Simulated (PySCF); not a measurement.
# How methods differ on the ionisation energy of Po²⁺

Po²⁺ [Xe] 4f14 5d10 6s2 6p2 (3P) → Po³⁺ [Xe] 4f14 5d10 6s2 6p1 (2P), as a difference of total energies. Calculation: PySCF 2.14, in ANO-RCC-VTZP; scalar relativity by spin-free X2C-1e. Correlated levels: valence and next inner shell: [Kr] 4d10 4f14 frozen. The calculations carry no spin-orbit coupling.

```
                                method  ionisation energy (eV)
                                   UHF                  25.674
    MP2 (valence and next inner shell)                  26.270
SCS-MP2 (valence and next inner shell)                  26.130
   CCSD (valence and next inner shell)                  26.201
CCSD(T) (valence and next inner shell)                  26.226
```

**Question.** How much does correlation contribute at CCSD(T) (valence and next inner shell)?

**Answer.** 26.226 − (25.674) = 0.552 eV, measured against UHF.

Spin-orbit coupling is strong in these open shells (close to jj coupling). The scalar numbers leave it out and a first-order estimate fails, so it can dominate the gap to the real levels.

Errors of the correlated levels include the incompleteness of this basis and the frozen core.

For comparison: 27.3 ± 0.7 eV (semi-empirical (NIST evaluation); NIST Atomic Spectra Database, ionization energies).
